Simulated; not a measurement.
Task: Charge is removed step by step from the 7s1/2 level of Np, starting from [Rn] 5f4 6d1 7s2. Method: Dirac Kohn-Sham, LDA (Slater exchange, Perdew-Wang correlation), spin-unpolarised, spherical densities, finite nucleus; open shells fill j = l - 1/2 first; Fermi nuclear charge, rms radius 5.7436 fm; computed with a radial shooting solver on a logarithmic mesh with Libxc functionals. At the starting occupation the eigenvalue is -4.397 eV. Estimate the energy to remove one whole electron from this level, the eigenvalue at the end, and how far E(n) bends from a straight line.

Result: Delta-SCF 6.961 eV; final eigenvalue -9.630 eV; the deviation from the straight line is -0.655 eV at 0.5 electron removed, the largest on the grid computed. Slater's transition state (half an electron removed) gives 6.935 eV. Integrating minus the eigenvalue over the occupation (Janak's theorem) gives 6.961 eV. The mean slope of the eigenvalue, de/dn, is 5.23 eV per electron. Ionisation energy of Np in the NIST Atomic Spectra Database: 6.266 eV (measured).

Beside tabulated values, note that spin-unpolarised runs miss the spin-polarisation part of the exchange energy of open shells.

Cost: 9 timed runs behind this took 0.28 to 0.29 s of wall time each (median 0.28 s), on one thread (processor not recorded).
